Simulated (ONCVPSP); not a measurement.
**americium: variants of one ONCV potential**

Base potential:

* Element: americium (Am)
* Generator: ONCVPSP 4.0.1
* Type: optimised norm-conserving Vanderbilt (ONCV)
* Functional: PBE
* Relativity: scalar-relativistic
* Frozen core: [Xe] 4f14 5d10
* Valence charge: 17
* Reference configuration: 5f7 6s2 6p6 7s1.5 7p0.5
* Partial waves: 6s+7s: rc 2.10 bohr, ncon 5, nbas 9, qcut 4.4 1/bohr, 3 projectors, debl 0.8 Ha; 6p+7p: rc 2.35 bohr, ncon 4, nbas 7, qcut 4.6 1/bohr, 2 projectors; d scattering state at 0.4 Ha: rc 2.40 bohr, ncon 4, nbas 7, qcut 3.5 1/bohr, 2 projectors, debl 2.8 Ha; 5f: rc 1.75 bohr, ncon 4, nbas 9, qcut 9.9 1/bohr, local
* Local potential: the f channel
* Core correction: none

In the d channel the program set the typed energies aside and used 0.050, 2.850 Ha.

Cutoffs, loose and tight: the cutoffs (Ha) at which the residual kinetic energy of the hardest occupied pseudo-wave falls to 1 and 0.1 mHa per electron. They do not see the model core or the augmentation charge, which bear on the density cutoff. Test errors are all-electron minus pseudo excitation energies from the reference, over the configurations 5f7 6s2 6p6 7s2 7p0; 5f7 6s2 6p6 7s1 7p0; 5f7 6s2 6p6 7s0 7p0; 5f6 6s2 6p6 6d1 7s1 7p0. A dash means not determined; rows that change the core or the reference have their own tests.

A true bound ghost makes a file unfit for plane-wave use even where its test errors are small: the radial tests pick states by their node count and pass the ghost by.

```tsv
change	outcome	cutoff, loose	cutoff, tight	bound ghosts	GHOST(+) flags above zero	largest test error (meV)
base	generated, projector energies reset by the program	39 Ha	49 Ha	s	s, p, d	+50
p: qcut 2.9	generated, projector energies reset by the program	39 Ha	49 Ha	s	s, p, d	+51
p: qcut 3.8	generated, projector energies reset by the program	39 Ha	49 Ha	s	s, p, d	+56
p: qcut 5.3	generated, projector energies reset by the program	39 Ha	49 Ha	s	s, p, d	+44
```

(1) What comes out with this change to the base: p: qcut 6.6?

(2) What comes out with this change to the base: p: qcut 6?

Results:

(1) outcome: generated, projector energies reset by the program; cutoff, loose: 39 Ha; cutoff, tight: 49 Ha; bound ghosts: s; GHOST(+) flags above zero: s, p, d; largest test error (meV): +34.

(2) outcome: generated, projector energies reset by the program; cutoff, loose: 39 Ha; cutoff, tight: 49 Ha; bound ghosts: s; GHOST(+) flags above zero: s, p, d; largest test error (meV): +38.

Reading the sweep of the qcut of the p channel (base included, trends over the rows without a ghost): Bound ghosts are found at 2.9, 3.8, 4.6, 5.3, 6, 6.6 1/bohr. Every judged row has one, so this setting neither creates nor removes them.

Timing: 6 timed runs behind this took 8.1 to 8.2 s of wall time each (median 8.1 s), on one thread (processor not recorded).
